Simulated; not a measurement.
## One elementary step

Start structure (C₃H₁₁ClSi, closed shell), relaxed at PBE0-D4/def2-TZVP:

Si1  (-0.155, -0.192, -0.155)
C2  (-0.398, 0.104, 1.675)
C3  (-0.368, -1.998, -0.588)
C4  (1.501, 0.458, -0.728)
H5  (-1.226, 0.572, -0.889)
H6  (-1.238, 2.335, -0.617)
Cl7  (-1.095, 3.580, -0.306)
H8  (-0.320, 1.168, 1.913)
H9  (-1.379, -0.245, 2.005)
H10  (0.361, -0.428, 2.256)
H11  (0.387, -2.606, -0.082)
H12  (-1.352, -2.363, -0.286)
H13  (-0.263, -2.161, -1.664)
H14  (1.632, 0.315, -1.803)
H15  (1.598, 1.525, -0.515)
H16  (2.317, -0.062, -0.218)
(Å)

The step: C₃H₁₀Si (C[SiH](C)C) + HCl → C₂H₇ClSi (C[SiH](C)Cl) + CH₄; bonds formed: Si1–Cl7, C2–H6; bonds broken: Si1–C2, H6–Cl7. Basis: def2-TZVPP and def2-QZVPP; cores frozen in the correlated methods. Extrapolation: Hartree–Fock as exp(−7.88 √X), correlation as X^−2.97. Energies below are by CCSD(T) at an estimated basis limit (MP2 extrapolated from triple and quadruple zeta, plus CCSD(T) − MP2 in triple zeta).

Q: What are the electronic barrier and the energy of the step, from the start structure to the end structure? (An estimate is asked for; the value comes from the calculation.)

A: Computed: Barrier 40.73 kcal/mol; step energy -26.47 kcal/mol (downhill); reverse barrier, their difference, 67.21 kcal/mol. Barrier and step energy count from the start structure, the reverse barrier from the end structure.

The saddle point: One imaginary mode of 388i cm⁻¹.
```json
{"pair": "Si1–Cl7", "start (Å)": "3.89", "saddle (Å)": "2.67", "end (Å)": "2.07"}
{"pair": "C2–H6", "start (Å)": "3.31", "saddle (Å)": "1.22", "end (Å)": "1.09"}
{"pair": "Si1–C2", "start (Å)": "1.87", "saddle (Å)": "2.20", "end (Å)": "4.31"}
{"pair": "H6–Cl7", "start (Å)": "1.29", "saddle (Å)": "1.81", "end (Å)": "3.12"}
```

Zero-point energy (harmonic, PBE0-D4): ZPE is 79.78 kcal/mol at the start and 80.27 kcal/mol at the saddle, so the barrier goes from 40.73 to 41.22 kcal/mol.

T1 diagnostic: at most 0.011.

For scale, one of the runs: CCSD(T)/def2-TZVPP, 331 basis functions, launched by `dft run in.yaml --threads 8 --pin off --events-out ev --progress --plain --max-ram 19148MiB`. Time: 6.1 min of wall clock on 8 CPU threads of an Intel Xeon; the host was shared. Peak host memory: 14 GiB.
